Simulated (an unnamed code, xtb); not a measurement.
One start, two levels: WH3F3, start shape: trigonal prismatic.

```xyz
7

W     -0.0218    -0.0461    -0.0485
F      0.3216     2.0299    -0.1693
F     -0.8605     0.5119     1.8027
F      1.7556     0.0373     1.0812
H     -0.4723     0.1870    -1.8353
H     -1.5141    -1.1508    -0.0974
H      0.7915    -1.5691    -0.7334
```
Charge 0, spin multiplicity 1.

With GFN2-xTB as run in xtb 6.7.1 the first stationary point (first-order saddle, 336i cm⁻¹; C3v, distorted trigonal prismatic, probably held by the symmetry of the start) lies 29.4 kcal/mol below the start; after following the imaginary mode down by a further 17.7 kcal/mol, the intended bonds are there, in a shape that is distorted octahedral, trans F/H, F/H, F/H; point group C3v.

**Question.** What does PBE0/def2-TZVP with def2 ECPs, restricted as run in the unnamed code give from the same start?

**Answer.** The same connectivity: the first stationary point (minimum) lies 90.6 kcal/mol below the start; the intended bonds are there, in a shape that is six-coordinate with largest angles of 127° and 127°; point group C3v.
Bonds (Å): W1–F2 1.859, W1–F3 1.859, W1–F4 1.859, W1–H5 1.673, W1–H6 1.673, W1–H7 1.673; angles (°): F2–W1–F3 104.7, F2–W1–F4 104.7, F2–W1–H5 76.8, F2–W1–H6 126.8, F2–W1–H7 126.8, F3–W1–F4 104.7, F3–W1–H5 126.8, F3–W1–H6 76.8, F3–W1–H7 126.8, F4–W1–H5 126.8, F4–W1–H6 126.8, F4–W1–H7 76.8, H5–W1–H6 63.0, H5–W1–H7 63.0 (the first ones only). Spin–orbit coupling is left out, which matters for heavy atoms.
PBE0: Another start of this set ends 4.25 kcal/mol lower at this level (six-coordinate with largest angles of 165° and 162°, trans F/F, F/H; that end against this one: F–W 1.82/1.91 against 1.86 Å; H–W 1.67/1.70/1.72 against 1.67 Å; sorted bond angles differing by up to 57°; Cs). Bonds are judged by distance (1.2 times the sum of covalent radii, 1.32 for bridging hydrogen, 1.5 where pieces are held stiffly; atoms across a flat four-ring of two O, N, S or halogen bridges, and doubly bridged s-block atoms, are not joined).
